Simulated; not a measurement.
Neutral bohrium, configuration [Rn] 5f14 6d5 7s2 (the NIST ground configuration).

Method: scalar-relativistic Kohn-Sham, exchange-only LDA, spin-polarised, spherical densities, finite nucleus; open shells are filled with parallel spins first (spin-orbit coupling, left out, can overturn this in heavy ions); Fermi nuclear charge, rms radius 5.97 fm (estimated from 0.836 A^(1/3) + 0.57 fm); computed with a radial shooting solver on a logarithmic mesh with Libxc functionals.

Energy parts (Ry):
part                    energy
total              -82897.3232
kinetic            105703.3235
electron-nucleus  -217407.0029
Hartree             29994.7997
exchange            -1188.4435

Orbitals (lengths in bohr, moments of r in powers of bohr; <r^-3> diverges for s and p1/2):
orbital,occ.,eigenvalue (Ry),<r^-3>,<1/r>
1s up,1,-12475.59,-,166.7
1s down,1,-12475.59,-,166.7
2s up,1,-2483.549,-,39.38
2s down,1,-2483.541,-,39.38
2p up,3,-1925.879,93160,29.46
2p down,3,-1925.872,93170,29.46
3s up,1,-656.4129,-,14.20
3s down,1,-656.4100,-,14.20
3p up,3,-506.5119,24030,11.50
3p down,3,-506.5089,24030,11.50
3d up,5,-406.1641,2256,10.43
3d down,5,-406.1591,2256,10.43
4s up,1,-181.9531,-,6.227
4s down,1,-181.9469,-,6.227
4p up,3,-133.3331,6825,5.188
4p down,3,-133.3270,6825,5.188
4d up,5,-95.12808,600.1,4.659
4d down,5,-95.12105,600.1,4.659
4f up,7,-58.26711,140.3,4.312
4f down,7,-58.26065,140.3,4.312
5s up,1,-44.55070,-,2.932
5s down,1,-44.53711,-,2.932
5p up,3,-28.55163,1882,2.436
5p down,3,-28.53885,1882,2.436
5d up,5,-14.97125,142.6,2.064
5d down,5,-14.95604,142.7,2.065
5f up,7,-2.55632,21.41,1.569
5f down,7,-2.51272,21.69,1.579
6s up,1,-7.10489,-,1.277
6s down,1,-7.01807,-,1.287
6p up,3,-3.19032,317.7,0.9730
6p down,3,-3.02580,329.9,0.9873
6d up,5,-0.33804,10.37,0.5903
6d down,0,-0.11350,9.772,0.5632
7s up,1,-0.54681,-,0.4443
7s down,1,-0.34788,-,0.4102

The highest occupied level is 6d up at -4.599 eV. The density falls to 0.001 e/bohr^3 at r = 4.74 bohr.

Timing: the run behind this took 6.4 s on one thread (processor not recorded).
